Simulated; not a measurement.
Coulomb parameter of the 3d shell of the manganese ion Mn2+ in the model configuration [Ar] 3d4 4p1, as a second difference U = [E(n + 1) + E(n - 1) - 2 E(n)] / (1)^2 with all orbitals relaxed. "Bare": the charge of the atom changes with n. "Screened": the 4p shell takes up the change at fixed total charge, which measures U(3d,3d) + U(4p,4p) - 2 U(3d,4p). Calculated with a radial shooting solver on a logarithmic mesh with Libxc functionals: scalar-relativistic Kohn-Sham, PBEsol, spin-unpolarised, spherical densities, point nucleus. Estimate both.

Answer. U(bare) = 16.650 eV, U(screened by 4p) = 5.087 eV, against the Slater integral F0(3d,3d) = 23.653 eV with frozen orbitals.

Timing: 5 timed runs behind this took 0.12 to 0.13 s of wall time each (median 0.13 s), on one thread (processor not recorded).
